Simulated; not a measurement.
The radon ion Rn38+, configuration [Kr] 4d10 4f2. Method: Dirac Kohn-Sham, PBE, spin-unpolarised, spherical densities, finite nucleus; open shells fill j = l - 1/2 first; Fermi nuclear charge, rms radius 5.6915 fm; computed with a radial shooting solver on a logarithmic mesh with Libxc functionals.

Radial electron density D(r) = 4 pi r^2 rho(r):

```
   r/bohr * D(r) (the largest magnitude, 164, reaches the edge; | marks zero)
0.0007413 |   *
0.0009424 |    *
 0.001198 |      *
 0.001535 |         *
 0.001952 |            *
 0.002481 |                *
 0.003154 |                     *
 0.004009 |                           *
 0.005097 |                                 *
 0.006531 |                                      *
 0.008303 |                                          *
  0.01056 |                                          *
  0.01342 |                                        *
  0.01706 |                                      *
  0.02169 |                                     *
  0.02779 |                                          *
  0.03533 |                                                 *
  0.04491 |                                                      *
  0.05709 |                                                   *
  0.07258 |                                             *
  0.09226 |                                            *
   0.1173 |                                                  *
   0.1503 |                                              *
   0.1911 |                              *
   0.2429 |                      *
   0.3088 |                          *
   0.3925 |                     *
    0.499 |        *
   0.6395 | *
   0.8129 *
    1.033 *
```

D(r) has 4 maxima, at r = 0.00998, 0.0464, 0.125, 0.321 bohr, and minima at 0.0199, 0.0825, 0.241 bohr, inside which lie 2.04, 11.07, 29.43 electrons.

Run time: the run behind this needed 0.11 s (wall time) on one thread (processor not recorded).
